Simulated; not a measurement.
Reaction (hydrogenolysis of a C–C bond): `C[CH2][AlH][CH2]C` + H₂ → `C[CH2][AlH][CH3]` + CH₄

Computed with an electronic-structure code on PBE0-D4/def2-TZVP structures; ΔE is electronic, products minus reactants. CBS: MP2 limit from def2 TZ/QZ plus the TZ coupled-cluster correction, frozen cores. This one scheme is used for every species. DFT in def2-TZVPP. One conformer a species, not always the lowest.

CCSD(T)/CBS gives -87.0 kJ/mol.

Q: Another level gave -87.9 kJ/mol. Which?
A. LDA (SPW92)/def2-TZVPP
B. CAM-B3LYP/def2-TZVPP
C. PBE0-D4/def2-TZVPP
D. r2SCAN/def2-TZVPP

A: C. PBE0-D4 -87.9, CAM-B3LYP -97.4, LDA (SPW92) -83.4, r2SCAN -92.1 kJ/mol.

Largest T1 diagnostic among the species: 0.009.

In def2-TZVPP, CCSD(T) changes the Hartree–Fock value by +19.1 kJ/mol (the triples alone add +3.6 kJ/mol) and MP2 changes it by +21.4 kJ/mol. The D4 term adds +9.2 kJ/mol with B3LYP and +5.3 kJ/mol with PBE0; it sums over pairs of atoms, weighted by their polarisabilities, and B3LYP, whose exchange is more repulsive, gets the larger term. Leaving LDA and LC-ωPBE aside and taking each functional with its dispersion term where it has one, the values, not all of them listed here, spread over 16.8 kJ/mol, from B97M-V to revPBE-D4. LDA lies +7.4 kJ/mol from PBE without D4.

B3LYP here is the variant with VWN-RPA as its local correlation; programs differ in this.

CCSD(T)/CBS has its own doubt, a few kJ/mol and more with outer-core shells, so smaller differences from it don't rank the levels.

Wall times of runs on species here (2 to 16 atoms): revPBE-D4/def2-TZVPP single point (4 runs), 0.1 to 3 s each; PBE0-D4/def2-TZVPP single point (4 runs), 0.05 to 4.6 s each; PBE0-D4/def2-TZVP relaxation (4 runs), 0.15 to 31 s each; PBE0-D4/def2-TZVP vibrational analysis (4 runs), 0.15 s to 5 min each. They ran on 2 to 4 threads of Arm Neoverse V1 or Intel Xeon at 2.8 GHz (where recorded). Some hosts were shared, so the times are rough. The program was a development build.
